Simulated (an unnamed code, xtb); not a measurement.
# Two isomers of C2H8GeO3Si

We compare I, `[SiH3][O][GeH]1[O]CC[O]1`, a singlet, with II, `[SiH3][O][Ge@@H]1[CH2]OC[O]1`, a singlet. Both are isolated molecules in the gas phase, relaxed with PBE0-D3(BJ)/def2-SVP; the shapes shown needn't be the lowest conformers.

I (Å):

```xyz
15

C     1.8962    0.8471    0.1578
C     1.2603    0.4943   -1.1912
Ge    1.4015   -1.7098    0.1682
O    -0.1533   -2.3916    0.6077
O     1.6211   -0.1925    1.0779
O     1.4135   -0.8954   -1.4144
Si   -1.6005   -1.6983    1.0689
H    -2.6821   -2.6826    0.7845
H    -1.8581   -0.4447    0.2947
H    -1.5882   -1.3751    2.5253
H     2.4464   -2.8073    0.2979
H     2.9902    0.9695    0.0428
H     1.4896    1.7928    0.5504
H     0.1859    0.7610   -1.1876
H     1.7440    1.0460   -2.0128
```

II (Å):

```yaml
atoms:
  - { symbol: C, position_ang: [2.4175, -0.6041, 0.5530] }
  - { symbol: C, position_ang: [1.0816, 1.2879, 0.3711] }
  - { symbol: Ge, position_ang: [1.1889, -0.9611, -0.9412] }
  - { symbol: O, position_ang: [-0.0885, -2.1154, -0.5350] }
  - { symbol: O, position_ang: [2.3743, 0.8005, 0.6256] }
  - { symbol: O, position_ang: [0.5407, 0.7078, -0.7782] }
  - { symbol: Si, position_ang: [-1.5709, -1.9397, 0.2032] }
  - { symbol: H, position_ang: [-1.4471, -1.1182, 1.4491] }
  - { symbol: H, position_ang: [-2.0601, -3.3012, 0.5629] }
  - { symbol: H, position_ang: [-2.5545, -1.2821, -0.7071] }
  - { symbol: H, position_ang: [1.6166, -1.2529, -2.3781] }
  - { symbol: H, position_ang: [2.0346, -1.0895, 1.4732] }
  - { symbol: H, position_ang: [3.4572, -0.9185, 0.3928] }
  - { symbol: H, position_ang: [1.1792, 2.3749, 0.2289] }
  - { symbol: H, position_ang: [0.4238, 1.0868, 1.2455] }
```

Q: Estimate which is lower in electronic energy at CCSD(T)/def2-SVP + ΔMP2/def2-TZVPP, and by roughly how much.

A: The CCSD(T)/def2-SVP + ΔMP2/def2-TZVPP calculation puts structure I lower, by 20.3 kcal/mol.

How the difference moves with the method:

```csv
level,geometry,E(II) − E(I) (kcal/mol),departure from the last row (kcal/mol),"job, with rough time for the two"
GFN2-xTB,GFN2-xTB,+16.8,−3.6,optimisation
HF/STO-3G,GFN2-xTB,+18.4,−1.9,"single point, 0.66 s"
r2SCAN-D4/def2-SVP,GFN2-xTB,+17.6,−2.8,"single point, 5.4 s"
PBE0-D3(BJ)/def2-SVP,PBE0-D3(BJ)/def2-SVP,+17.2,−3.2,"optimisation, 2.9 min"
HF/def2-SVP,PBE0-D3(BJ)/def2-SVP,+20.2,−0.1,part of the CCSD(T) run
MP2/def2-SVP,PBE0-D3(BJ)/def2-SVP,+21.6,+1.3,part of the CCSD(T) run
CCSD(T)/def2-SVP,PBE0-D3(BJ)/def2-SVP,+20.5,+0.2,single point
CCSD(T)/def2-SVP + ΔMP2/def2-TZVPP,PBE0-D3(BJ)/def2-SVP,+20.3,,"single point, 2.7 min"
```

As drawn, II has 1 C–Ge, 1 C–O in place of 1 Ge–O, 1 C–C.

None of the levels shown reverses the order. The largest departure from CCSD(T)/def2-SVP + ΔMP2/def2-TZVPP is that of GFN2-xTB, 3.6 kcal/mol. The last row adds to CCSD(T) the change of the MP2 difference between the two basis sets, here −0.2 kcal/mol.

With thermal terms from frequencies at re-optimised GFN2-xTB minima (ideal gas, soft modes damped towards free rotors, one conformer each, 298.15 K, 1 atm): the zero-point term adds −0.8 kcal/mol; ΔH is +19.6 and ΔG +19.5 kcal/mol.

The correlated steps freeze 19 core orbitals; the filled d shell of Ge is correlated, in a basis made for valence electrons. Mirror images aren't counted in ΔG. Programs: unnamed code, xtb 6.7.1; the last row on 4 threads of Arm Neoverse V1 on a shared host.

Wall time of the runs with 15 atoms in the input: unnamed code (10 runs), 0.32 to 94 s each. They ran on 4 threads of Arm Neoverse V1. The times give a sense of scale. The machines were shared, so the times are rough. The unnamed code was a development build.
